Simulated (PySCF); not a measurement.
## Telling isomers of C$_{7}$H$_{12}$FN apart by NMR

Computational details: structure optimised with GFN2-xTB, shieldings: GIAO PBE0/pcSseg-1, in PySCF 2.14.0 with density-fitted response routines (one computed conformer, gas phase, fast rotation and ring inversion assumed for equivalent nuclei, non-relativistic Hamiltonian).

δ = σ(ref) − σ, references computed at the same level: 1H, 13C vs TMS. Splittings of carbon signals by F and P are missing where no couplings were computed. Where no couplings were computed, multiplicities follow the n + 1 count of equivalent neighbours, and m marks all less simple cases (inequivalent or close neighbours, rings, F or P nearby). Shifts are as computed. Against solution values, carbons near 30 ppm lie about +3 ppm off and those near 130 ppm about +5 ppm. Of 1211 compounds with measured shifts, 218 miss one by over three times the rms of a fit or turn the order of signals round; such compounds aren't used in these exercises.

(1) Tabulate the signals of `C=C(F)[C@@H]1C[C@@H]1N(C)C`, `CN(/C=C\F)C1CCC1` and their relative energies.

(2) What is the quickest way to tell C=C(F)[C@@H]1C[C@@H]1N(C)C from CN(/C=C\F)C1CCC1?

Results:

(1) 
| SMILES | carbon types | δC | δH | E rel. (kcal/mol) |
| --- | --- | --- | --- | --- |
| C=C(F)[C@@H]1C[C@@H]1N(C)C | 1×C 2×CH 2×CH2 2×CH3 | 176.6, 92.5, 48.7, 46.1, 22.6, 21.6 | 4.73 (m, 1H), 4.73 (m, 1H), 2.30 (s, 6H), 1.73 (m, 1H), 1.49 (m, 1H), 1.10 (m, 1H), 0.36 (m, 1H) | 0.0 |
| CN(/C=C\F)C1CCC1 | 3×CH 3×CH2 1×CH3 | 133.5, 125.4, 61.3, 32.6, 29.1, 13.0 | 6.07 (m, 1H), 4.76 (m, 1H), 3.47 (m, 1H), 3.06 (s, 3H), 2.27 (m, 2H), 2.16 (m, 2H), 1.62 (m, 1H), 1.58 (m, 1H) | 1.0 |

Energies are electronic energies at PBE0/pcSseg-1 on these geometries, without zero-point or thermal terms, each for the one conformer computed, which needn't be the lowest.

(2) Both give the same number of carbon signals, but DEPT or the intensities differ. The first has a fully substituted alkene carbon (C) at 176.6 ppm, the second a β carbon of an enol-ether or enamine type C=C (CH) at 133.5 ppm. In the proton spectra the most deshielded non-exchanging signals are 4.73 (m, 1H) and 6.07 (m, 1H).

Timing: of two timed runs behind this (PBE0/pcSseg-1 NMR shielding; inputs of 21 atoms), the shorter took 76 s of wall time and the longer 3.1 min, on one thread of AMD EPYC 7R43 or Intel Xeon at 2.5 GHz. The hosts were shared with other jobs, which can slow a run.
